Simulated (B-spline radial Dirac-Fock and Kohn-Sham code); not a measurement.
# Scattering functions of Pa⁺

System: Pa⁺, configuration [Rn] 5f3 7s1 (not the ground configuration).

Method: Dirac-Fock densities. Computed with a radial B-spline solver. f₀ is the Fourier transform of the spherical electron density, S the Waller-Hartree incoherent function, and s = sin θ/λ.

```tsv
s (Å⁻¹)	f₀	S
0	90.000	0.000
0.05	88.615	1.672
0.1	85.184	4.918
0.15	80.880	8.197
0.2	76.366	11.247
0.25	71.963	14.108
0.3	67.856	16.847
0.35	64.116	19.412
0.4	60.729	21.751
0.45	57.640	23.892
0.5	54.796	25.901
0.6	49.685	29.698
0.7	45.218	33.260
0.8	41.325	36.569
0.9	37.934	39.610
1	34.956	42.363
1.1	32.305	44.815
1.2	29.908	46.986
1.4	25.723	50.702
1.6	22.265	53.910
1.8	19.514	56.821
2	17.417	59.510
2.5	14.174	65.366
3	12.137	69.901
3.5	10.309	73.223
4	8.629	75.704
5	6.241	79.257
6	5.056	81.728
```

f₀ starts at the number of electrons, 90, and has fallen to half at s ≈ 0.71 Å⁻¹. The sum of ⟨r²⟩ over the electrons is 79.52 bohr².
